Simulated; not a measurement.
Values are calculated unless marked as measured or tabulated.
Dy+, configuration [Xe] 4f10 6s1. Code: a radial shooting solver on a logarithmic mesh with Libxc functionals. Model: Dirac Kohn-Sham, PBEsol, spin-unpolarised, spherical densities, finite nucleus; open shells fill j = l - 1/2 first; Fermi nuclear charge, rms radius 5.2218 fm.

Normalised radial functions P(r) = r R(r) (large component), r in bohr:

r	5p1/2	4f5/2
0.003014	0.0126	0.0000
0.004117	0.0191	0.0000
0.00558	0.0288	0.0000
0.007562	0.0434	0.0000
0.01033	0.0657	0.0000
0.014	0.0964	0.0001
0.01898	0.1361	0.0004
0.02592	0.1819	0.0012
0.03513	0.2175	0.0035
0.04762	0.2180	0.0097
0.06505	0.1458	0.0260
0.08816	-0.0136	0.0633
0.1195	-0.2154	0.1415
0.1632	-0.3223	0.2896
0.2212	-0.1707	0.5123
0.2998	0.2044	0.7817
0.4096	0.4787	1.0137
0.5551	0.2785	1.0876
0.7523	-0.3104	0.9803
1.02	-0.8301	0.7586
1.393	-0.9296	0.5085
1.888	-0.6572	0.3038
2.559	-0.3104	0.1599
3.495	-0.0912	0.0716
4.737	-0.0160	0.0267
6.42	-0.0013	0.0072
8.771	0.0000	0.0012
11.89	0.0000	0.0001

5p1/2: eigenvalue -35.179 eV, 3 radial nodes at r = 0.0863, 0.257, 0.649 bohr, <r> = 1.47 bohr, 90 % of the charge inside 2.17 bohr. 4f5/2: eigenvalue -9.963 eV, 0 radial nodes, <r> = 0.866 bohr, 90 % of the charge inside 1.52 bohr.

Timing: the run behind this needed 0.23 s on one thread (processor not recorded).
